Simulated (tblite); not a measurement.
Species: C7H8NS (doublet state).
Numbering: `[NH2:1][CH2:2][c:3]1[cH:4][cH:5][cH:6][c:7]([S:8])[cH:9]1` (hydrogens: H10, H11 on N1; H12, H13 on C2; H14 on C4; H15 on C5; H16 on C6; H17 on C9)
Bond orders are those of one Lewis drawing.

Computed with GFN2-xTB (tblite), gas phase: L-BFGS steps from a force-field or distance-geometry start until the largest atomic force falls under 0.01 eV/Å.

Step 3: E = -684.8758 eV
```
atom  x, y, z in Å  |  force x, y, z in eV/Å
N1     -2.6814   -0.2332    0.5544   -0.363  -0.321  -0.095
C2     -1.6742   -0.6171   -0.3849    0.129   0.049   0.017
C3     -0.2720   -0.1765   -0.0100    0.103  -0.023   0.032
C4      0.2008    1.0710   -0.4130   -0.031  -0.092   0.058
C5      1.4851    1.4751   -0.0889   -0.053  -0.077   0.028
C6      2.2981    0.6339    0.6386    0.120   0.060   0.048
C7      1.8452   -0.6249    1.0614   -0.292   0.259  -0.183
S8      2.8802   -1.6425    1.9672    0.072  -0.171   0.109
C9      0.5402   -1.0238    0.7307   -0.032   0.073  -0.023
H10    -2.6537   -0.6131    1.4814    0.086   0.210  -0.048
H11    -3.2671    0.5532    0.3660    0.167   0.148   0.185
H12    -1.6467   -1.7038   -0.4566   -0.132  -0.287  -0.092
H13    -1.9400   -0.2044   -1.3607    0.017  -0.019   0.020
H14    -0.4207    1.7382   -0.9885   -0.153  -0.065  -0.028
H15     1.8181    2.4493   -0.4214    0.146  -0.110   0.110
H16     3.2983    0.9318    0.9052    0.103   0.031   0.004
H17     0.1828   -2.0010    1.0586    0.113   0.332  -0.142
```

Step 4: E = -684.8990 eV
```
atom  x, y, z in Å  |  force x, y, z in eV/Å
N1     -2.6928   -0.2477    0.5445   -0.562  -0.214  -0.080
C2     -1.6751   -0.6220   -0.3840    0.214  -0.057  -0.005
C3     -0.2706   -0.1758   -0.0121    0.016  -0.055   0.083
C4      0.2007    1.0719   -0.4111   -0.032  -0.055   0.003
C5      1.4878    1.4707   -0.0860   -0.146  -0.041  -0.005
C6      2.3011    0.6312    0.6428    0.134   0.330  -0.087
C7      1.8468   -0.6197    1.0624   -0.309   0.158  -0.153
S8      2.8719   -1.6393    1.9621    0.232  -0.329   0.254
C9      0.5462   -1.0145    0.7306   -0.244   0.007  -0.097
H10    -2.6507   -0.6030    1.4793    0.138   0.157   0.047
H11    -3.2617    0.5602    0.3762    0.305   0.072   0.148
H12    -1.6538   -1.7142   -0.4611   -0.075  -0.098  -0.065
H13    -1.9380   -0.2051   -1.3559   -0.003  -0.010  -0.081
H14    -0.4288    1.7321   -0.9889   -0.065  -0.039   0.001
H15     1.8236    2.4425   -0.4159    0.154  -0.040   0.077
H16     3.2998    0.9322    0.9044    0.157   0.039   0.027
H17     0.1866   -1.9875    1.0522    0.083   0.172  -0.069
```

Step 5: E = -684.9336 eV
```
atom  x, y, z in Å  |  force x, y, z in eV/Å
N1     -2.7223   -0.2774    0.5236   -0.672  -0.216   0.171
C2     -1.6738   -0.6326   -0.3820    0.120  -0.108  -0.106
C3     -0.2703   -0.1754   -0.0146   -0.157   0.039   0.096
C4      0.1995    1.0736   -0.4087   -0.059  -0.076  -0.045
C5      1.4902    1.4633   -0.0811   -0.268   0.138  -0.112
C6      2.3072    0.6328    0.6478    0.160   0.449  -0.147
C7      1.8462   -0.6088    1.0626   -0.119  -0.029  -0.013
S8      2.8614   -1.6394    1.9576    0.305  -0.396   0.323
C9      0.5527   -0.9982    0.7285   -0.378  -0.090  -0.126
H10    -2.6426   -0.5830    1.4783    0.192   0.142  -0.036
H11    -3.2462    0.5742    0.3965    0.479   0.002   0.043
H12    -1.6673   -1.7323   -0.4701    0.039   0.176  -0.009
H13    -1.9345   -0.2065   -1.3492   -0.001  -0.035  -0.176
H14    -0.4433    1.7205   -0.9890    0.058   0.038   0.022
H15     1.8358    2.4300   -0.4051    0.131   0.093   0.001
H16     3.3061    0.9337    0.9039    0.180   0.055   0.038
H17     0.1942   -1.9627    1.0405   -0.011  -0.185   0.076
```

Problem. Estimate the geometry and energy of step 6. (The exact step hangs on the optimiser's Hessian estimate; all steps are aligned on step 5, rigid shifts and turns removed.)

Solution. E = -684.9606 eV, largest force 0.578 eV/Å
```
atom  x, y, z in Å  |  force x, y, z in eV/Å
N1     -2.7536   -0.3055    0.5097   -0.530  -0.099   0.183
C2     -1.6729   -0.6408   -0.3819   -0.110  -0.112  -0.093
C3     -0.2735   -0.1740   -0.0157   -0.280   0.054   0.116
C4      0.1972    1.0736   -0.4075   -0.086  -0.006  -0.096
C5      1.4885    1.4607   -0.0793   -0.188   0.183  -0.096
C6      2.3135    0.6384    0.6503    0.054   0.350  -0.145
C7      1.8447   -0.6003    1.0627    0.091  -0.139   0.098
S8      2.8569   -1.6448    1.9583    0.211  -0.290   0.241
C9      0.5540   -0.9867    0.7259   -0.302  -0.146  -0.068
H10    -2.6333   -0.5651    1.4767    0.203   0.077  -0.049
H11    -3.2271    0.5859    0.4126    0.566  -0.111  -0.032
H12    -1.6770   -1.7441   -0.4772    0.125   0.334   0.025
H13    -1.9316   -0.2085   -1.3463   -0.012  -0.051  -0.221
H14    -0.4537    1.7122   -0.9888    0.124   0.096   0.023
H15     1.8471    2.4219   -0.3968    0.075   0.205  -0.077
H16     3.3143    0.9361    0.9040    0.143   0.069   0.024
H17     0.1996   -1.9469    1.0327   -0.084  -0.415   0.166
```

The energy changes by -0.0271 eV. The first-order estimate −F·Δx gives -0.0383 eV and the mean of the old and new forces, exact on a quadratic surface, -0.0260 eV. The step makes an angle of 67° with the force vector and moves no atom by more than 0.044 Å.

What follows is the cost of the whole relaxation. Hardware: one thread of an Arm Neoverse V2, no GPU, shared host with 96 logical CPUs at a one-minute load of 55. Cost: 0.44 s wall.
